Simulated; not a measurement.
`[SiH3][O][Mg][SH]` + `[CH3][Al]([NH2])[OH]` → `[NH2][Mg][O][SiH3]` + `[CH3][Al]([OH])[SH]`  (redistribution)

Calculated with an electronic-structure code (gas phase, PBE0-D4/def2-TZVP geometries, no zero-point term in ΔE). CBS: MP2 limit from def2 TZ/QZ plus the TZ coupled-cluster correction, frozen cores. DFT in def2-TZVPP. For Mg outer-core shells are correlated without core-valence functions, which leaves a few kJ/mol of doubt a bond. Each species was taken in one conformer, which may not be the lowest.

| level | ΔE (kJ/mol) |
| --- | --- |
| B97M-V | 50.7 |
| PBE | 44.8 |
| LC-ωPBE | 47.2 |
| CCSD(T)/def2-TZVPP | 47.1 |
| HF/def2-QZVPP | 60.5 |
| HF/CBS(def2) | 60.7 |
| MP2/CBS(def2) | 46.4 |
| CCSD/CBS(def2) | 49.9 |

Task: What does CCSD(T)/CBS give? (Estimate.)

Result: The calculation gave: +48.2 kJ/mol. The listed levels differ from it by 2.5, -3.4, -1.0, -1.1, 12.3, 12.5, -1.8, 1.7 kJ/mol.

Largest T1 diagnostic among the species: 0.011.

From PBE to PBE0 (25 % exact exchange), in def2-TZVPP and without D4, ΔE moves by +3.2 kJ/mol. In def2-TZVPP, CCSD(T) changes the Hartree–Fock value by −11.8 kJ/mol (the triples alone add −1.6 kJ/mol) and MP2 changes it by −13.7 kJ/mol.

CCSD(T)/CBS has its own doubt, a few kJ/mol and more with outer-core shells, so smaller differences from it don't rank the levels.

Wall times of runs on species here (8 to 10 atoms): PBE0-D4/def2-TZVPP single point (4 runs), 2.8 to 5.5 s each; MP2/def2-QZVPP single point (4 runs), 17 to 26 s each; PBE0-D4/def2-TZVP relaxation (4 runs), 21 s to 2.1 min each; PBE0-D4/def2-TZVP vibrational analysis (4 runs), 2 to 2.7 min each. They ran on 2 threads (processor not recorded). The program was a development build.
